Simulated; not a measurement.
Program: an electronic-structure code. Geometries: PBE0-D4/def2-TZVP. ΔE: electronic, gas phase. CBS: MP2 limit from def2 TZ/QZ plus the TZ coupled-cluster correction, frozen cores. Functionals use def2-TZVPP. Each species was taken in one conformer, which may not be the lowest.

`O=C[SiH](O)S` + `N[SiH2][SiH2]F` → `N[SiH](O)S` + `O=C[SiH2][SiH2]F`  (redistribution)

`O=C[SiH](O)S`:

Z-matrix (Å, degrees):
```
Si
C 1 1.922
S 1 2.125 2 109.0
O 1 1.632 2 103.1 3 123.0
H 1 1.480 2 113.0 3 -115.4
O 2 1.210 1 117.8 3 -116.3
H 2 1.113 1 122.6 3 61.3
H 3 1.345 1 94.3 2 55.3
H 4 0.965 1 112.2 2 -5.7
```

`N[SiH2][SiH2]F`:

Cartesian coordinates in Å:
```
N -1.283 0.101 -1.229
Si -0.079 -0.811 -0.402
Si 1.028 0.641 1.071
F -0.073 1.384 1.985
H -1.903 0.692 -0.699
H -1.762 -0.298 -2.021
H -0.568 -2.000 0.363
H 0.894 -1.324 -1.406
H 1.955 -0.084 1.981
H 1.790 1.698 0.356
```

`N[SiH](O)S`:

Cartesian coordinates in Å:
```
N -1.015 0.968 -0.298
Si -0.024 -0.355 0.077
O 0.111 -0.601 1.697
S 1.971 0.010 -0.600
H -2.018 0.873 -0.303
H -0.725 1.908 -0.086
H -0.618 -1.542 -0.585
H 0.694 -1.303 1.994
H 1.625 0.043 -1.898
```

`O=C[SiH2][SiH2]F`:

Z-matrix (Å, degrees):
```
Si
C 1 1.929
Si 1 2.347 2 103.7
H 1 1.489 2 108.6 3 -121.4
H 1 1.489 2 108.6 3 121.3
O 2 1.207 1 120.1 3 -0.2
H 2 1.115 1 120.7 3 179.8
F 3 1.608 1 109.2 2 -179.9
H 3 1.483 1 110.8 2 -61.3
H 3 1.483 1 110.8 2 61.6
```

Question: Is it downhill or uphill in electronic energy at CCSD(T)/CBS, and by how much? (Estimate.)

Answer: The calculation gave: Downhill: ΔE = -0.21 eV.

Question: What do these levels give: B2PLYP, r2SCAN, SCS-MP2/def2-TZVPP, CCSD/def2-TZVPP, HF/def2-QZVPP, HF/CBS(def2)? (An estimate is asked.)

Answer: the program gave: B2PLYP -0.19, r2SCAN -0.20, SCS-MP2/def2-TZVPP -0.20, CCSD/def2-TZVPP -0.22, HF/def2-QZVPP -0.22, HF/CBS(def2) -0.22 eV.

Largest T1 diagnostic among the species: 0.015.

Wall-clock times of runs on species here (9 to 10 atoms): PBE0-D4/def2-TZVPP single point (4 runs), 2 to 4.5 s each on 2 to 4 threads; MP2/def2-QZVPP single point (4 runs), 19 to 28 s each on 2 to 4 threads; PBE0-D4/def2-TZVP relaxation (4 runs), 26 to 70 s each on 2 to 4 threads; CCSD(T)/def2-TZVPP single point (4 runs), 59 s to 2.3 min each on 2 to 4 threads; PBE0-D4/def2-TZVP vibrational analysis (2 runs), 2.4 to 2.7 min each on 2 threads. They ran on Arm Neoverse V1 or Intel Xeon Platinum 8488C. The hosts were shared, and the program was a development build.
